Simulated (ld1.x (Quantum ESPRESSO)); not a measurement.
**Configuration tests for thorium (TM)**

* Element: thorium (Th)
* Generator: ld1.x (Quantum ESPRESSO) 7.5
* Type: norm-conserving Troullier–Martins (Kleinman–Bylander form)
* Functional: PBEsol
* Relativity: fully relativistic
* Frozen core: [Xe] 4f14 5d10 6s2
* Valence charge: 10
* Reference configuration: 5f0 6p6 6d2 7s2 7p0
* Partial waves: 6p (bound): rc 2.20 bohr; 6d (bound): rc 3.35 bohr; 5f (bound, empty): rc 1.90 bohr; 7s (bound): rc 3.80 bohr
* Local potential: the s channel
* Core correction: a·sin(br)/r model core inside 1.26 bohr

Open shells are filled in proportion to 2j + 1 (rel_dist='average').

Energies are relative to the spin-unpolarised reference configuration 5f0 6p6 6d2 7s2 7p0; without spin polarisation the order of configurations can differ from experiment.

| valence configuration | charge | ΔE all-electron (eV) | error AE − PS (meV) |
| --- | --- | --- | --- |
| 5f0 6p6 6d2 7s1 7p0 | +1 | 6.933 | -3.4 |
| 5f0 6p6 6d2 7s0 7p0 | +2 | 19.130 | -26 |
| 5f0 6p6 6d1 7s0 7p0 | +3 | 37.896 | -22 |
| 5f1 6p6 6d2 7s0 7p0 | +1 | 8.163 | -480 |
| 5f1 6p6 6d1 7s2 7p0 | 0 | 0.338 | -226 |
| 5f1 6p6 6d1 7s1 7p0 | +1 | 6.836 | -310 |

**Question.** What are ΔE and the potential's error for 5f0 6p6 6d2 7s1.5 7p0?

**Answer.** ΔE = 2.834 eV all-electron; the error (AE − PS) is -0.7 meV.

Levels in the configuration 5f0 6p6 6d2 7s1 7p0:

```csv
level,all-electron (eV),pseudo (eV)
6p j=1/2,-35.204,-35.135
6p j=3/2,-27.316,-27.264
6d j=3/2,-9.028,-9.013
6d j=5/2,-8.433,-8.421
7s j=1/2,-9.500,-9.509
```

The calculation behind this took 4.5 s (wall time) on one thread (processor not recorded).
